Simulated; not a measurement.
Species: Pb+. Configuration: [Hg] 6p0.5 5f0.5 (fractional occupations, a model configuration). Calculated with a radial shooting solver on a logarithmic mesh with Libxc functionals: non-relativistic Kohn-Sham, PBEsol, spin-unpolarised, spherical densities, point nucleus; relativity is left out, which matters for an element this heavy.

Unscreened Slater integrals over Kohn-Sham orbitals (eV).

\begin{tabular}{lr}
integral & value \\ \hline
F0(5f,5f) & 2.4621 \\
F2(5f,5f) & 1.3392 \\
F4(5f,5f) & 0.88911 \\
F6(5f,5f) & 0.65686 \\
F0(5f,6p) & 3.1181 \\
F2(5f,6p) & 0.59302 \\
G2(5f,6p) & 0.23459 \\
G4(5f,6p) & 0.15178 \\
F0(5f,6s) & 3.1331 \\
G3(5f,6s) & 0.11087 \\
F0(5f,5d) & 3.1508 \\
F2(5f,5d) & 0.14953 \\
F4(5f,5d) & 0.031749 \\
G1(5f,5d) & 0.033192 \\
G3(5f,5d) & 0.018927 \\
G5(5f,5d) & 0.012956 \\
F0(6p,6p) & 8.2933 \\
F2(6p,6p) & 4.5162 \\
F0(6p,6s) & 8.9786 \\
G1(6p,6s) & 5.9615 \\
F0(6p,5d) & 10.286 \\
F2(6p,5d) & 3.0129 \\
G1(6p,5d) & 1.0383 \\
G3(6p,5d) & 0.91106 \\
F0(6s,6s) & 9.9302 \\
F0(6s,5d) & 12.004 \\
G2(6s,5d) & 1.7661 \\
F0(5d,5d) & 19.303 \\
F2(5d,5d) & 10.092 \\
F4(5d,5d) & 6.7408 \\
\end{tabular}

Derived for the open shells (J is the average intra-shell exchange parameter used in DFT+U). 6p: J = F2/5 = 0.9032 eV. 5f: F4/F2 = 0.664, F6/F2 = 0.490, J = (286 F2 + 195 F4 + 250 F6)/6435 = 0.1120 eV.

Time and hardware: the run behind this took 0.17 s of wall time on one thread of Intel Xeon Platinum 8488C. The host was shared with other jobs, which can slow a run.
